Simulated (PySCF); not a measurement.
# LiAt: from constants to spectrum

RHF-CCSD(T) constants of LiAt, ¹Σ⁺ (singlet), closed shell (PySCF, scalar-relativistic core potentials, basis sets Li cc-pVDZ, At cc-pVDZ-PP with ECP60; masses 7.0160 and 209.9871 u):

```
ωe              : 464.2 cm⁻¹
ωexe            : 2.22 cm⁻¹
Be              : 0.38954 cm⁻¹
αe              : 0.00305 cm⁻¹
D (centrifugal) : 1.1e-06 cm⁻¹
De to Li + At   : 3.27 eV
```

Problem. Estimate the standard entropy (1 bar) and heat capacity of the ideal gas at 1000 K, rigid rotor with B0 and harmonic oscillator at the fundamental.

Solution. Translation (Sackur–Tetrode, M = 217.00 u): 201.1 J/(mol K). Rotation: q = kT/(σB0) = 1790 with σ = 1, 70.6. Vibration: x = hcν0/kT = 0.661, 11.90. S° = 283.6 J/(mol K); Cp = 7R/2 + 8.02 = 37.1 J/(mol K).

Correlated steps freeze 4 core orbitals. Correlated levels converge slowly with the basis: in double zeta they bind strong bonds too weakly, by up to about 1 eV, and carry superposition errors of some tenths. Spin–orbit coupling is left out, which matters for elements this heavy, above all for dissociation energies. Where the molecule has an RHF reference, its open-shell atoms are computed with UHF.
